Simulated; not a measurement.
Question: The mean radii <r> (bohr) of the occupied orbitals of an atom or ion are listed with their occupations. Calculated with a radial shooting solver on a logarithmic mesh with Libxc functionals: scalar-relativistic Kohn-Sham, LB94 model potential, spin-polarised, spherical densities, finite nucleus; Fermi nuclear charge, rms radius of each element as measured or else 0.836 A^(1/3) + 0.57 fm.

| orbital | occ. | <r> |
|---|---|---|
| 1s down | 1 | 0.01103 |
| 1s up | 1 | 0.01103 |
| 2s up | 1 | 0.04627 |
| 2s down | 1 | 0.04627 |
| 2p up | 3 | 0.04513 |
| 2p down | 3 | 0.04513 |
| 3s up | 1 | 0.1201 |
| 3s down | 1 | 0.1201 |
| 3p up | 3 | 0.1276 |
| 3p down | 3 | 0.1276 |
| 3d up | 5 | 0.1171 |
| 3d down | 5 | 0.1171 |
| 4s up | 1 | 0.2572 |
| 4s down | 1 | 0.2572 |
| 4p up | 3 | 0.2834 |
| 4p down | 3 | 0.2834 |
| 4d up | 5 | 0.2924 |
| 4d down | 5 | 0.2924 |
| 4f up | 7 | 0.2800 |
| 4f down | 7 | 0.2800 |
| 5s up | 1 | 0.5136 |
| 5s down | 1 | 0.5136 |
| 5p up | 3 | 0.5888 |
| 5p down | 3 | 0.5888 |
| 5d up | 5 | 0.6744 |
| 5d down | 5 | 0.6748 |
| 6s down | 1 | 1.103 |
| 6s up | 1 | 1.103 |
| 6p down | 3 | 1.398 |
| 6p up | 3 | 1.404 |
| 5f down | 7 | 0.8958 |
| 5f up | 7 | 0.8949 |
| 7s up | 1 | 3.004 |
| 7s down | 1 | 3.003 |
| 6d up | 3 | 2.391 |

Name the element and its charge. Open shells, if any, are filled with parallel spins first.

Answer: Z = 105, dubnium, charge 0: Db in [Rn] 5f14 6d3 7s2. The 1s radius gives Z: for a bare nucleus <r> = (2 gamma + 1)/(2Z) with gamma = sqrt(1 - (Z/c)^2), 0.01088 bohr for Z = 105, and screening makes it slightly larger (0.01103 here). The occupations add up to 105, and the charge is Z minus that.

Time and hardware: the run behind this took 2.8 s on one thread (processor not recorded).
